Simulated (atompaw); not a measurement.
**Tc (Z = 43): PAW (atompaw) pseudisation with PBE, scalar-relativistic reference atom.**

atompaw 4.2.0.5 input, output lines left out:

```
Tc 43
GGA-PBE scalarrelativistic loggrid 1500 logderivrange -3 5 201
5 5 4 0 0 0
5 0 1.5
5 1 0
4 2 5
0 0 0
c
c
c
c
v
c
c
c
v
c
v
2
3.00 2.95 1.95 2.65
y
-0.2
n
y
1.05
n
y
0.05
n
custom polynom2 7 10 vanderbiltortho gaussian
bessel
3.00
3.00
3.00
3.00
3.00
3.00
```

Calculated quality:

- Cutoffs needed: 18 Ry and 40 Ry (the cutoffs (Ry, on a coarse ladder) from which the occupation-weighted sum of valence levels, in a spherical-Bessel basis at the reference potential, stays within 10 and 1 mRy of its value at 400 Ry)
- Ghost test: no extra level below or beside the all-electron valence levels (s, p, d, f tested) (spherical-Bessel basis up to 400 Ry, 20 bohr box)
- Lowest eigenvalue of the overlap operator: 0.77 (s channel)
- Overlap eigenvalues printed by atompaw (projector basis): 0.237, 0.279, 3.54, 220, 455, 5.95e+03
- Share of each valence orbital outside the PAW sphere: 5s 50 %, 5p 76 %, 4d 7 %

Generation and tests took about 7.6 s on one core of a shared server CPU.
